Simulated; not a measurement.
Born–Oppenheimer molecular dynamics of AlH6NO3 (11 atoms, charge 0, multiplicity 1). It starts at the highest image of a converged band, a first-order saddle point between two minima.

These are results of RKS B3LYP-D4/def2-SVP, not measurements.

```yaml
ensemble: NVE (velocity Verlet)
time_step: 0.5 fs
steps_asked: 200
starting_velocities_drawn_for: 100 K
seed: 5302
```

Frames 1 fs apart, positions in Å.

Velocities at 0.0 fs (Å/ps):

```
Al 0.72 -1.01 -0.95
O -1.87 0.12 0.08
O -0.53 1.26 1.04
O -0.21 -1.99 -0.81
H 7.29 1.94 3.94
N 5.02 1.21 0.23
H -18.46 15.29 -6.77
H -10.67 12.46 5.23
H -4.44 -2.97 9.04
H -10.10 -0.98 -7.85
H -11.13 -6.00 13.83
```

```xyz
11
Properties=species:S:1:pos:R:3 time_fs=0.0 energy_less_start_eV=0.000 T=100
Al -0.083 -0.412 0.328
O 1.044 -0.078 -1.196
O 0.782 -0.919 1.716
O -1.424 -1.335 -0.216
H 0.517 0.909 -1.013
N -0.373 1.441 0.009
H 0.803 -0.483 -2.041
H 1.727 -0.831 1.861
H -1.676 -2.171 0.184
H -1.310 1.727 -0.274
H -0.009 2.152 0.642
11
Properties=species:S:1:pos:R:3 time_fs=1.0 energy_less_start_eV=0.008 T=93
Al -0.082 -0.413 0.327
O 1.043 -0.078 -1.196
O 0.782 -0.918 1.718
O -1.424 -1.337 -0.217
H 0.524 0.911 -1.009
N -0.368 1.442 0.009
H 0.785 -0.468 -2.047
H 1.717 -0.818 1.866
H -1.680 -2.173 0.193
H -1.319 1.725 -0.282
H -0.020 2.146 0.656
11
Properties=species:S:1:pos:R:3 time_fs=2.0 energy_less_start_eV=0.020 T=83
Al -0.081 -0.414 0.326
O 1.041 -0.077 -1.196
O 0.781 -0.917 1.718
O -1.425 -1.339 -0.218
H 0.532 0.913 -1.005
N -0.363 1.443 0.009
H 0.767 -0.452 -2.052
H 1.710 -0.805 1.872
H -1.684 -2.173 0.201
H -1.323 1.723 -0.288
H -0.030 2.140 0.670
11
Properties=species:S:1:pos:R:3 time_fs=3.0 energy_less_start_eV=0.020 T=83
Al -0.081 -0.415 0.325
O 1.039 -0.077 -1.196
O 0.780 -0.915 1.719
O -1.425 -1.341 -0.219
H 0.539 0.916 -1.000
N -0.359 1.445 0.009
H 0.750 -0.435 -2.055
H 1.710 -0.792 1.879
H -1.686 -2.170 0.207
H -1.319 1.718 -0.291
H -0.041 2.136 0.685
11
Properties=species:S:1:pos:R:3 time_fs=4.0 energy_less_start_eV=0.014 T=88
Al -0.080 -0.416 0.324
O 1.037 -0.078 -1.197
O 0.778 -0.914 1.720
O -1.425 -1.344 -0.219
H 0.547 0.918 -0.995
N -0.356 1.446 0.009
H 0.735 -0.419 -2.054
H 1.713 -0.778 1.887
H -1.688 -2.164 0.212
H -1.308 1.711 -0.292
H -0.051 2.133 0.700
11
Properties=species:S:1:pos:R:3 time_fs=5.0 energy_less_start_eV=0.017 T=85
Al -0.080 -0.417 0.323
O 1.035 -0.078 -1.198
O 0.777 -0.913 1.721
O -1.425 -1.347 -0.220
H 0.555 0.921 -0.990
N -0.353 1.448 0.009
H 0.721 -0.403 -2.053
H 1.716 -0.765 1.895
H -1.689 -2.157 0.216
H -1.292 1.704 -0.292
H -0.061 2.130 0.713
11
Properties=species:S:1:pos:R:3 time_fs=6.0 energy_less_start_eV=0.032 T=73
Al -0.079 -0.419 0.322
O 1.033 -0.078 -1.199
O 0.776 -0.912 1.722
O -1.426 -1.349 -0.220
H 0.563 0.925 -0.983
N -0.350 1.449 0.009
H 0.707 -0.389 -2.051
H 1.717 -0.752 1.902
H -1.690 -2.152 0.220
H -1.276 1.697 -0.292
H -0.071 2.126 0.726
11
Properties=species:S:1:pos:R:3 time_fs=7.0 energy_less_start_eV=0.042 T=64
Al -0.079 -0.420 0.321
O 1.031 -0.078 -1.200
O 0.775 -0.910 1.723
O -1.426 -1.351 -0.221
H 0.571 0.929 -0.976
N -0.347 1.451 0.009
H 0.694 -0.376 -2.051
H 1.711 -0.740 1.909
H -1.693 -2.150 0.227
H -1.267 1.692 -0.295
H -0.081 2.121 0.736
11
Properties=species:S:1:pos:R:3 time_fs=8.0 energy_less_start_eV=0.039 T=67
Al -0.078 -0.421 0.320
O 1.030 -0.078 -1.200
O 0.774 -0.909 1.724
O -1.425 -1.353 -0.221
H 0.579 0.933 -0.968
N -0.343 1.452 0.010
H 0.681 -0.366 -2.053
H 1.701 -0.730 1.914
H -1.697 -2.151 0.234
H -1.266 1.690 -0.301
H -0.091 2.116 0.745
11
Properties=species:S:1:pos:R:3 time_fs=9.0 energy_less_start_eV=0.037 T=68
Al -0.078 -0.422 0.319
O 1.028 -0.078 -1.202
O 0.774 -0.908 1.725
O -1.425 -1.355 -0.222
H 0.586 0.938 -0.959
N -0.339 1.453 0.011
H 0.668 -0.357 -2.056
H 1.690 -0.719 1.919
H -1.702 -2.153 0.243
H -1.273 1.691 -0.310
H -0.100 2.111 0.752
11
Properties=species:S:1:pos:R:3 time_fs=10.0 energy_less_start_eV=0.047 T=60
Al -0.078 -0.423 0.318
O 1.026 -0.078 -1.203
O 0.773 -0.907 1.726
O -1.425 -1.356 -0.222
H 0.593 0.943 -0.949
N -0.335 1.454 0.013
H 0.657 -0.351 -2.059
H 1.680 -0.709 1.925
H -1.706 -2.154 0.250
H -1.281 1.693 -0.320
H -0.108 2.106 0.758
11
Properties=species:S:1:pos:R:3 time_fs=11.0 energy_less_start_eV=0.058 T=50
Al -0.078 -0.424 0.318
O 1.025 -0.077 -1.204
O 0.773 -0.905 1.726
O -1.424 -1.358 -0.222
H 0.600 0.948 -0.940
N -0.331 1.455 0.015
H 0.647 -0.345 -2.061
H 1.676 -0.698 1.932
H -1.708 -2.152 0.255
H -1.286 1.694 -0.330
H -0.115 2.104 0.766
```

Of the whole run (100 fs, mean temperature of the second half 487 K): The conserved energy stayed within 0.24 meV per atom of its start (net change -0.017 meV per atom), so the integration is sound. The kinetic energy rose, since the run started high on the potential surface and went downhill. A run of 0.1 ps of so small a system gives no equilibrium averages. The orbitals stay closed-shell, which can raise the energy where a bond breaks towards radicals; this wasn't checked here.

The run took 7.1 min on 2 threads of Arm Neoverse V2, with other jobs on the host, peak memory 0.21 GiB.
